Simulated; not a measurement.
The cerium ion Ce+, 57 electrons, occupied as [Xe] 4f1 5d2. Method: scalar-relativistic Kohn-Sham, PBE, spin-polarised, spherical densities, finite nucleus; open shells are filled with parallel spins first (spin-orbit coupling, left out, can overturn this in heavy ions); Fermi nuclear charge, rms radius 4.8771 fm; computed with a radial shooting solver on a logarithmic mesh with Libxc functionals.

Radial electron density D(r) = 4 pi r^2 rho(r):

```
   r/bohr * D(r) (the largest magnitude, 100, reaches the edge; | marks zero)
 0.001167 | *
 0.001569 |  *
  0.00211 |    *
 0.002836 |       *
 0.003813 |           *
 0.005127 |                 *
 0.006893 |                        *
 0.009268 |                                *
  0.01246 |                                      *
  0.01675 |                                         *
  0.02252 |                                       *
  0.03028 |                                    *
  0.04071 |                                      *
  0.05474 |                                               *
  0.07359 |                                                      *
  0.09894 |                                                 *
    0.133 |                                        *
   0.1788 |                                            *
   0.2405 |                                             *
   0.3233 |                           *
   0.4346 |                *
   0.5844 |                   *
   0.7857 |              *
    1.056 |      *
     1.42 |    *
    1.909 |  *
    2.567 |*
    3.451 *
     4.64 *
    6.239 *
    8.388 *
```

D(r) has 4 maxima, at r = 0.0172, 0.0760, 0.213, 0.594 bohr, and minima at 0.0331, 0.141, 0.435 bohr, inside which lie 1.96, 11.15, 29.00 electrons.

Run time: the run behind this took 0.19 s (wall time) on one thread (processor not recorded).
